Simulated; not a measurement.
Results at the PBE0-D4/def2-TZVP geometry: HOMO energy (PBE0/def2-TZVPP) -8.00 eV; size of the dipole moment (ωB97M-V/def2-TZVPP) 1.06 D; HOMO–LUMO gap (PBE/def2-TZVPP) 5.06 eV.

Each molecule was computed in one conformer, which needn't be the lowest.

(1) Which molecule gave them?
A. `C=C[SiH2]O[SiH](F)F`
B. `Cl[SiH2][S][GeH2][Cl]`
C. `CO[Si](C)(C)C[Si](Cl)(Cl)OC`
D. `F[Si](F)(Cl)S[SiH2]Cl`

Answers

(1) B. The others give `CO[Si](C)(C)C[Si](Cl)(Cl)OC`: -7.95, 3.30, 6.34; `F[Si](F)(Cl)S[SiH2]Cl`: -8.47, 1.55, 5.82; `C=C[SiH2]O[SiH](F)F`: -8.16, 1.35, 5.37.

Wall times of runs on species here: PBE0-D4/def2-TZVP relaxation (4 runs), 29 s to 2.1 min each. They ran on one NVIDIA H100 GPU, with 2 to 6 threads of AMD EPYC 7R13 (where recorded). Some shared hosts and GPUs; development build.
